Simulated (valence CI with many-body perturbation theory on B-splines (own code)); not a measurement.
Values are calculated unless marked as measured or tabulated.
**Ra7+ in three bases**

Level of theory: valence CI with perturbative core correlation (CI+MBPT): three valence electrons over a frozen Dirac-Fock core [Xe] 4f14 5d10, a basis of 9 s, 9 p, 8 d, 6 f, 3 g, 1 h functions for each j, with the one-electron correlation potential Σ1, the two-electron term Σ2, the three-electron term Σ3, Breit, model QED; selected CI, second order for the rest, scaled by the run's own slope (own B-spline code, finite nucleus).

No measured levels were compared; by estimate levels hold to about 250 cm⁻¹ or 0.2 % of their energy and the worst to 1 %, as in measured heavy ions of charge 2 to 7; those with d or f electrons hold less well. The list stops below the first excitations out of the core.

The reference run has the lowest level (6s^2 6p1/2) J=1/2 and an ionisation energy of 97.3615 eV. Its largest variational space holds 9878 state functions.

Levels are named by their leading jj configuration (3d3/2^4 stands for four electrons in 3d with j = 3/2), which in mixed levels can hold well under half, so a name can repeat and another be missing. Letters in brackets count levels of one name in rising energy.

Changed runs:
A. basis 6 s, 6 p, 5 d, 3 f, 1 g
B. basis 5 s, 5 p, 4 d, 2 f

Excitation energies of the reference run in cm⁻¹, and shifts in cm⁻¹:

```
                     Level  Reference        A        B
        (6s^2 6p3/2) J=3/2      64532      -29      -58
        (6s 6p1/2^2) J=1/2     128611      -92     -164
(6s 6p1/2 6p3/2) J=3/2 [a]     175991     -181     -488
    (6s 6p1/2 6p3/2) J=5/2     188009     -110     -248
        (5f5/2 6s^2) J=5/2     196324     +336    +1659
        (5f7/2 6s^2) J=7/2     199500     +340    +1637
(6s 6p1/2 6p3/2) J=3/2 [b]     203980      -32      +37
    (6s 6p1/2 6p3/2) J=1/2     210971      +25     +278
        (6s 6p3/2^2) J=5/2     245204     -131     -361
        (6s^2 6d3/2) J=3/2     254160      +27      +46
        (6s^2 6d5/2) J=5/2     269472      +39      +98
        (6s 6p3/2^2) J=1/2     277910      +38     +439
    Ionisation energy (eV)    97.3615  -0.0190  -0.0642
```

Cost: 3 timed runs behind this needed 79 s to 1.8 min of wall time each, on one thread of Arm Neoverse V1. The hosts were shared with other jobs.
